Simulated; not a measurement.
Results of a calculation; reference values are marked as such.
Ac2+, 87 electrons, occupied as [Rn] 7s1 (the NIST ground configuration).

Code: a radial shooting solver on a logarithmic mesh with Libxc functionals. Model: scalar-relativistic Kohn-Sham, PBEsol, spin-polarised, spherical densities, point nucleus; open shells are filled with parallel spins first (spin-orbit coupling, left out, can overturn this in heavy ions).

Energy parts (eV):
total: -699246.18
kinetic: 812436.56
electron-nucleus: -1760700.63
Hartree: 260936.68
exchange-correlation: -11918.79

Orbitals (lengths in bohr, moments of r in powers of bohr):
1s up: occ. 1; eigenvalue (eV) -107103.8; <1/r> 116.0
1s down: occ. 1; eigenvalue (eV) -107103.8; <1/r> 116.0
2s up: occ. 1; eigenvalue (eV) -19784.02; <1/r> 27.30
2s down: occ. 1; eigenvalue (eV) -19784.02; <1/r> 27.30
2p up: occ. 3; eigenvalue (eV) -16609.67; <1/r> 23.15
2p down: occ. 3; eigenvalue (eV) -16609.66; <1/r> 23.15
3s up: occ. 1; eigenvalue (eV) -4944.009; <1/r> 10.08
3s down: occ. 1; eigenvalue (eV) -4944.003; <1/r> 10.08
3p up: occ. 3; eigenvalue (eV) -4055.534; <1/r> 8.907
3p down: occ. 3; eigenvalue (eV) -4055.529; <1/r> 8.907
3d up: occ. 5; eigenvalue (eV) -3247.075; <1/r> 8.296
3d down: occ. 5; eigenvalue (eV) -3247.070; <1/r> 8.296
4s up: occ. 1; eigenvalue (eV) -1238.759; <1/r> 4.385
4s down: occ. 1; eigenvalue (eV) -1238.750; <1/r> 4.385
4p up: occ. 3; eigenvalue (eV) -948.2909; <1/r> 3.883
4p down: occ. 3; eigenvalue (eV) -948.2814; <1/r> 3.883
4d up: occ. 5; eigenvalue (eV) -643.2705; <1/r> 3.506
4d down: occ. 5; eigenvalue (eV) -643.2599; <1/r> 3.506
4f up: occ. 7; eigenvalue (eV) -315.0286; <1/r> 3.154
4f down: occ. 7; eigenvalue (eV) -315.0177; <1/r> 3.154
5s up: occ. 1; eigenvalue (eV) -276.9616; <1/r> 1.945
5s down: occ. 1; eigenvalue (eV) -276.9425; <1/r> 1.945
5p up: occ. 3; eigenvalue (eV) -189.2557; <1/r> 1.680
5p down: occ. 3; eigenvalue (eV) -189.2311; <1/r> 1.680
5d up: occ. 5; eigenvalue (eV) -94.2792; <1/r> 1.372
5d down: occ. 5; eigenvalue (eV) -94.2402; <1/r> 1.372
6s up: occ. 1; eigenvalue (eV) -54.6862; <1/r> 0.8225
6s down: occ. 1; eigenvalue (eV) -54.6043; <1/r> 0.8234
6p up: occ. 3; eigenvalue (eV) -33.9414; <1/r> 0.6603
6p down: occ. 3; eigenvalue (eV) -33.7563; <1/r> 0.6644
7s up: occ. 1; eigenvalue (eV) -15.0685; <1/r> 0.3443
6d up: occ. 0; eigenvalue (eV) -14.6158; <1/r> 0.4331
7s down: occ. 0; eigenvalue (eV) -14.1341; <1/r> 0.3481
6d down: occ. 0; eigenvalue (eV) -13.9854; <1/r> 0.4437
7p up: occ. 0; eigenvalue (eV) -10.4842; <1/r> 0.2768

The highest occupied level is 7s up at -15.068 eV. Summed over all electrons, <r^2> = 67.59 bohr^2, which gives a Langevin (diamagnetic) susceptibility term of -53.5 x 10^-6 cm^3/mol.

Time and hardware: the run behind this needed 0.39 s on one thread (processor not recorded).
